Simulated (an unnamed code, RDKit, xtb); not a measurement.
Species: tetramethylgermane, C₄H₁₂Ge (charge 0, singlet). SMILES: [CH3][Ge]([CH3])([CH3])[CH3]

Atoms: C1, Ge2, C3, C4, C5, H6, H7, H8, H9, H10, H11, H12, H13, H14, H15, H16, H17. Bonds: C1-Ge2, C1-H6, C1-H7, C1-H8, Ge2-C3, Ge2-C4, Ge2-C5, C3-H9, C3-H10, C3-H11, C4-H12, C4-H13, C4-H14, C5-H15, C5-H16, C5-H17.

Optimised bond lengths (Å) and angles (degrees) at several levels: GFN-FF with xtb; UFF with RDKit; GFN1-xTB with xtb; HF/def2-TZVP with the unnamed code; SVWN5/def2-TZVP with the unnamed code; B3LYP-D3(BJ)/def2-TZVP with the unnamed code; wB97X-V/def2-TZVP with the unnamed code.

```
coordinate  GFN-FF    UFF  GFN1-xTB  HF/def2-TZVP  SVWN5/def2-TZVP  B3LYP-D3(BJ)/def2-TZVP  wB97X-V/def2-TZVP
----------  ------  -----  --------  ------------  ---------------  ----------------------  -----------------
C1-Ge2       1.946  1.943     1.974         1.970            1.941                   1.970              1.959
C1-H6        1.086  1.109     1.092         1.085            1.101                   1.091              1.094
Ge2-C3       1.946  1.943     1.974         1.970            1.941                   1.970              1.959
Ge2-C1-H6    109.9  109.4     111.5         110.8            110.6                   110.6              110.8
H6-C1-H7     109.1  109.5     107.3         108.1            108.3                   108.4              108.1
```
